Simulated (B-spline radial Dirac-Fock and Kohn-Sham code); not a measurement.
**Auger decay of the N3 hole in Md⁶⁺**

System: the Md⁶⁺ ion, [Rn] 5f9.

Method: independent-particle radiative and Coulomb Auger rates from relativistic LDA hole-state orbitals, with Dirac-Fock energies. Computed with a B-spline atomic structure program. Kinetic energies are configuration averages from the vacuum level; the two-hole energies are estimated from single-hole states.

```
transition  kinetic energy (eV)  width (meV)  share (%)
   N3-N4O4                34.26          220        2.6
   N3-N4O5                49.78          320        3.8
   N3-N5O4                103.8         1340       16.1
   N3-N5O5                120.5         1600       19.2
   N3-N5P1                214.7          282        3.4
   N3-N7O1                221.0          286        3.4
   N3-N5P2                246.7          274        3.3
   N3-N5P3                269.6          246        3.0
   N3-N6O3                394.6          558        6.7
   N3-N7O3                413.8          675        8.1
```

Coster-Kronig rates are the weakest part of this model and often come out 1.5 to 2.5 times too large. The listed channels hold 70 % of the non-radiative rate. Summed by principal shells, of 8.35 eV in all: NNO 75.1 %, NNP 14.7 %, NOO 8.0 %, NOP 1.4 %, NNN 0.8 %.
